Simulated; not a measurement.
The gradient vanishes at this geometry of [Si(OH)4]+.

```xyz
9

O      1.0815     0.4608    -0.8460
Si     0.0371    -0.5796    -0.0195
O     -1.1026     0.3591     0.7969
O     -1.3731    -0.5880    -1.1214
O      1.3841    -0.3207     1.1329
H      1.2164     1.3794    -0.5599
H     -1.8445    -0.0522     1.2670
H     -1.5768     0.2118    -1.6438
H      2.1780    -0.8706     0.9937
```
Charge +1, spin multiplicity 4.

A frequency calculation with PBE0/def2-TZVP, unrestricted follows. What does it show?

Minimum. Modes (cm⁻¹): 160, 217, 286, 349, 374, 396, 412, 436, 490, 583, 600, 717 (the lowest ones). At this level the state lies 490.9 kJ/mol above the end found at multiplicity 2. At this point <S²> = 3.77.
